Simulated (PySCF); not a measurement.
Screening by computed properties: pick the candidate that meets the target.

Species are written as SMILES; each is one conformer at its optimised geometry, gas phase, non-relativistic unless stated; the electronic structure was computed with PySCF and density fitting.

Dipoles, sizes and rotational constants follow the conformer. The torsions of the flexible species, by atom-mapped SMILES:
- `[CH:1]#[C:2][SiH2:3][N:4]([SiH3:5])[SiH2:6][N:7]=[CH2:8]`: C2–Si3–N4–Si5 133°, Si3–N4–Si6–N7 -8°, N4–Si6–N7–C8 124°
- `[CH3:1][SiH2:2][CH2:3][C:4]([F:5])([CH:6]=[O:7])[CH:8]=[O:9]`: C1–Si2–C3–C4 57°, Si2–C3–C4–F5 -65°, C3–C4–C6–O7 -121°, C3–C4–C8–O9 -62°
- `[CH3:1][O:2][CH2:3][SiH2:4]/[C:5]([F:6])=[CH:7]\[CH:8]=[O:9]`: C1–O2–C3–Si4 178°, O2–C3–Si4–C5 -66°, C3–Si4–C5–F6 -104°, C5–C7–C8–O9 -179°
- `[CH3:1][NH:2][C@@:3]([CH3:4])([SiH2:5][CH3:6])[CH:7]1[CH2:8][CH2:9]1`: C1–N2–C3–C4 60°, N2–C3–Si5–C6 179°, N2–C3–C7–C8 166°

The conformers of `CCO[SiH2][SiH2][Si@H](O)[SiH3]`, `CC(C)(C)[Si@@H]1CCCN1` and `CO[C@@H]1C=C(F)[SiH2]OC1` aren't listed.

Question: Wanted: HOMO–LUMO gap between 5.6 eV and 7 eV (PBE0/pcSseg-1) and HOMO energy above -7.5 eV (PBE0/pcSseg-1), at GFN2-xTB geometries. Which candidate meets both?
A. `CO[C@@H]1C=C(F)[SiH2]OC1`
B. `CC(C)(C)[Si@@H]1CCCN1`
C. `C[SiH2]CC(F)(C=O)C=O`
D. `CCO[SiH2][SiH2][Si@H](O)[SiH3]`
E. `COC[SiH2]/C(F)=C\C=O`
F. `CN[C@@](C)([SiH2]C)C1CC1`
G. `C#C[SiH2]N([SiH3])[SiH2]N=C`

Answer: G. Computed values:
```csv
species,HOMO–LUMO gap,HOMO energy
COC[SiH2]/C(F)=C\C=O,5.50 eV,-7.33 eV
C[SiH2]CC(F)(C=O)C=O,5.78 eV,-7.71 eV
C#C[SiH2]N([SiH3])[SiH2]N=C,5.93 eV,-7.12 eV
CCO[SiH2][SiH2][Si@H](O)[SiH3],6.67 eV,-7.57 eV
CO[C@@H]1C=C(F)[SiH2]OC1,7.12 eV,-7.43 eV
CN[C@@](C)([SiH2]C)C1CC1,7.37 eV,-6.15 eV
CC(C)(C)[Si@@H]1CCCN1,7.62 eV,-6.47 eV
```

Run times: 7 timed runs behind this (PBE0/pcSseg-1 NMR shielding; inputs of 18 to 26 atoms) took 70 s to 2.3 min of wall time each (median 88 s), on one thread of Arm Neoverse N1. The hosts were shared with other jobs.
